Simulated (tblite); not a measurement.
Input of a run (GFN2-xTB geometry optimisation, gas phase (tblite 0.8.0)), started from a force field or distance geometry:
```
{"job": {"kind": "relax", "xc": "GFN2-xTB", "basis": "xTB"}, "charge": 0, "multiplicity": 1}
C      3.160300     2.258700     0.675300
C      2.275900     1.673000     0.081100
Si     1.009000     0.769900    -0.802500
Si    -1.040200     1.666200    -0.499300
Si    -2.227500    -0.221000    -0.682500
C     -1.088000    -1.660700    -0.680500
Si     0.495700    -1.195200     0.167900
O      1.745500    -2.346000    -0.029000
H      3.917200     2.784400     1.193400
H      1.288800     0.585500    -2.227700
H     -1.388700     2.669400    -1.483600
H     -1.160000     2.098500     0.893600
H     -2.868500    -0.166400    -2.022600
H     -3.306900    -0.292700     0.281800
H     -0.912200    -1.982700    -1.718200
H     -1.515800    -2.515000    -0.103300
H      0.237400    -0.862300     1.589500
H      1.369400    -3.257300     0.090200
```

Output (eV, eV/Å):
```
step      E/eV     max force
  0    -609.33201    2.704
  1    -609.53956    5.271
  2    -609.55120    4.217
  3    -609.72115    0.837
  4    -609.76254    0.461
  5    -609.86042    1.558
  6    -609.91178    1.030
  7    -609.94618    0.362
  8    -609.96957    0.404
  9    -609.99400    0.711
 10    -610.01450    0.588
 11    -610.02882    0.300
 12    -610.03910    0.219
 13    -610.04615    0.281
 14    -610.05070    0.194
 15    -610.05419    0.142
 16    -610.05715    0.153
 17    -610.06015    0.191
 18    -610.06328    0.161
 19    -610.06620    0.139
 20    -610.06892    0.150
 21    -610.07195    0.169
 22    -610.07587    0.235
 23    -610.08083    0.273
 24    -610.08573    0.210
 25    -610.08897    0.111
 26    -610.09068    0.104
 27    -610.09222    0.103
 28    -610.09443    0.147
 29    -610.09725    0.160
 30    -610.09994    0.138
 31    -610.10174    0.102
 32    -610.10297    0.109
 33    -610.10435    0.114
 34    -610.10614    0.141
 35    -610.10793    0.141
 36    -610.10935    0.122
 37    -610.11055    0.101
 38    -610.11181    0.116
 39    -610.11337    0.103
 40    -610.11473    0.097
 41    -610.11561    0.069
 42    -610.11653    0.077
 43    -610.11794    0.104
 44    -610.12003    0.153
 45    -610.12236    0.168
 46    -610.12430    0.144
 47    -610.12582    0.098
 48    -610.12689    0.067
 49    -610.12765    0.062
 50    -610.12831    0.064
 51    -610.12899    0.074
 52    -610.12997    0.089
 53    -610.13145    0.113
 54    -610.13323    0.112
 55    -610.13465    0.072
 56    -610.13563    0.070
 57    -610.13649    0.077
 58    -610.13750    0.097
 59    -610.13879    0.112
 60    -610.14030    0.102
 61    -610.14175    0.064
 62    -610.14261    0.071
 63    -610.14349    0.096
 64    -610.14485    0.104
 65    -610.14692    0.109
 66    -610.14947    0.166
 67    -610.15192    0.182
 68    -610.15317    0.134
 69    -610.15464    0.128
 70    -610.15602    0.115
 71    -610.15823    0.153
 72    -610.15990    0.114
 73    -610.16139    0.109
 74    -610.16252    0.097
 75    -610.16372    0.106
 76    -610.16485    0.106
 77    -610.16592    0.087
 78    -610.16723    0.087
 79    -610.16875    0.095
 80    -610.17035    0.134
 81    -610.17202    0.125
 82    -610.17441    0.155
 83    -610.17657    0.129
 84    -610.17968    0.086
 85    -610.18117    0.084
 86    -610.18271    0.091
 87    -610.18372    0.073
 88    -610.18490    0.065
 89    -610.18601    0.061
 90    -610.18741    0.080
 91    -610.18916    0.102
 92    -610.19079    0.124
 93    -610.19197    0.081
 94    -610.19242    0.078
 95    -610.19310    0.059
 96    -610.19356    0.067
 97    -610.19436    0.061
 98    -610.19540    0.077
 99    -610.19649    0.082
100    -610.19759    0.106
101    -610.19863    0.094
102    -610.19964    0.066
103    -610.20053    0.100
104    -610.20138    0.078
105    -610.20225    0.097
106    -610.20313    0.101
107    -610.20401    0.195
108    -610.20482    0.082
109    -610.20566    0.054
110    -610.20622    0.047
111    -610.20652    0.041
112    -610.20678    0.036
113    -610.20704    0.039
114    -610.20729    0.039
115    -610.20750    0.031
116    -610.20765    0.025
117    -610.20776    0.034
118    -610.20786    0.028
119    -610.20803    0.025
120    -610.20818    0.028
121    -610.20834    0.027
122    -610.20845    0.020
123    -610.20852    0.019
124    -610.20859    0.017
125    -610.20868    0.023
126    -610.20878    0.027
127    -610.20886    0.021
128    -610.20891    0.012
129    -610.20895    0.014
130    -610.20900    0.020
131    -610.20906    0.021
132    -610.20914    0.019
133    -610.20920    0.016
134    -610.20925    0.014
135    -610.20928    0.013
136    -610.20932    0.019
137    -610.20937    0.025
138    -610.20943    0.024
139    -610.20947    0.016
140    -610.20950    0.013
141    -610.20952    0.010
142    -610.20954    0.015
143    -610.20957    0.018
144    -610.20961    0.020
145    -610.20968    0.024
146    -610.20977    0.025
147    -610.20985    0.017
148    -610.20991    0.013
149    -610.20994    0.016
150    -610.20998    0.022
151    -610.21002    0.025
152    -610.21008    0.022
153    -610.21012    0.013
154    -610.21015    0.007
```

Question: Summarise the run.

Answer: The energy falls by 20.3 kcal/mol over 154 L-BFGS steps, the largest force on an atom goes from 2.70 to 0.007 eV/Å, and the atoms move by 0.967 Å rms after alignment. The bond that changes most is Si3–Si4 (SiH silicon to SiH2 silicon), which lengthens by 0.090 Å. Bonds longer at the end by more than 0.005 Å: 10 of 18; shorter: 7. Among the angles that change most is Si3–Si7–H17, from 104.9° to 120.4°. Among the dihedrals that turn most is H10–Si3–Si4–H12, from -168° to -103°. The energy never rose by more than 1e-5 eV on the way. The first step brought 24 % of the lowering.

Question: What are the final bond lengths?

Answer: C1≡C2 1.203 Å, C2–Si3 1.854 Å, Si3–Si4 2.348 Å, Si4–Si5 2.326 Å, Si5–C6 1.915 Å, C6–Si7 1.919 Å, Si7–O8 1.636 Å, Si3–Si7 2.318 Å, C1–H9 1.053 Å, Si3–H10 1.476 Å, Si4–H11 1.473 Å, Si4–H12 1.469 Å, Si5–H13 1.471 Å, Si5–H14 1.472 Å, C6–H15 1.093 Å, C6–H16 1.090 Å, Si7–H17 1.471 Å, O8–H18 0.954 Å. Numbering counts from 1 in the input's order; the species is `[Si@H]1(O)[Si@@H]([SiH2][SiH2]C1)C#C`.

Time: 6.4 s wall. Hardware: Intel Xeon at 2.50 GHz, one thread, no GPU, on a shared host.

Its GFN2-xTB frequencies are all real (lowest 26 cm⁻¹). The numbers are those of one conformer. 2 starts were optimised and ended at 0.00 and 0.07 kcal/mol (GFN2-xTB); the lowest of these is shown.

The numbers are calculated, not measured.
